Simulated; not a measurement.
Exchange energies: the exact (Fock) value of the Kohn-Sham orbitals and density-functional approximations, in hartree. Species: H 1s1; Be [He] 2s2; Rn [Rn]; Rf3+ [Rn] 5f14 7s1; H 1s1. All-electron calculation, non-relativistic Kohn-Sham, PBE, spin-polarised, spherical densities, point nucleus. Program: a radial shooting solver on a logarithmic mesh with Libxc functionals. Every spin shell is full or empty, so the densities are truly spherical. Functionals are evaluated on that one density, not self-consistently.

[
 {"functional": "exact", "H": "-0.306825", "Be": "-2.65953", "Rn": "-387.363", "Rf3+": "-527.299"},
 {"functional": "LDA", "H": "-0.26378", "Be": "-2.3099", "Rn": "-372.95", "Rf3+": "-509.62"},
 {"functional": "B88", "H": "-0.30537", "Be": "-2.6552", "Rn": "-387.44", "Rf3+": "-527.68"},
 {"functional": "PBEsol", "H": "-0.28843", "Be": "-2.5167", "Rn": "-380.44", "Rf3+": "-518.90"},
 {"functional": "RPBE", "H": "-0.30702", "Be": "-2.6777", "Rn": "-386.32", "Rf3+": "-526.17"},
 {"functional": "PW86", "H": "-0.30725", "Be": "-2.6792", "Rn": "-385.61", "Rf3+": "-524.92"},
 {"functional": "SOGGA", "H": "-0.28776", "Be": "-2.5128", "Rn": "-380.42", "Rf3+": "-518.87"},
 {"functional": "G96", "H": "-0.30654", "Be": "-2.6547", "Rn": "-389.02", "Rf3+": "-529.92"},
 {"functional": "TPSS", "H": "-0.30755", "Be": "-2.6728", "Rn": "-385.49", "Rf3+": "-524.82"},
 {"functional": "revTPSS", "H": "-0.30743", "Be": "-2.6678", "Rn": "-383.74", "Rf3+": "-522.74"}
]

Time and hardware: 5 timed runs behind this needed 0.1 to 0.51 s of wall time each (median 0.14 s), on one thread (processor not recorded).
